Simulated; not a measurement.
The structure below was handed to an optimiser as a first guess. SbCl2 (intended: SMILES [Cl][Sb][Cl]), every atom displaced at random, sigma 0.10 A.

```xyz
3

Sb     0.6335    -0.0274     0.7801
Cl     0.9933     0.2474    -1.4948
Cl    -1.6268    -0.2200     0.7147
```
Charge 0, spin multiplicity 2.

Method: B3LYP (VWN5)/def2-TZVP with def2 ECPs, unrestricted as run.

After 5 energy evaluations the energy has fallen by 2.02 kcal/mol and the intended bonds are there. The end point (C2v): minimum.

Final geometry:
```xyz
3

Sb     0.6555    -0.0254     0.7791
Cl     1.0454     0.2565    -1.5371
Cl    -1.7010    -0.2312     0.7579
```

At the end point <S²> = 0.75. Spin–orbit coupling is left out, which matters for heavy atoms. Bonds are judged by distance (1.2 times the sum of covalent radii, 1.32 for bridging hydrogen, 1.5 where pieces are held stiffly; atoms across a flat four-ring of two O, N, S or halogen bridges, and doubly bridged s-block atoms, are not joined).
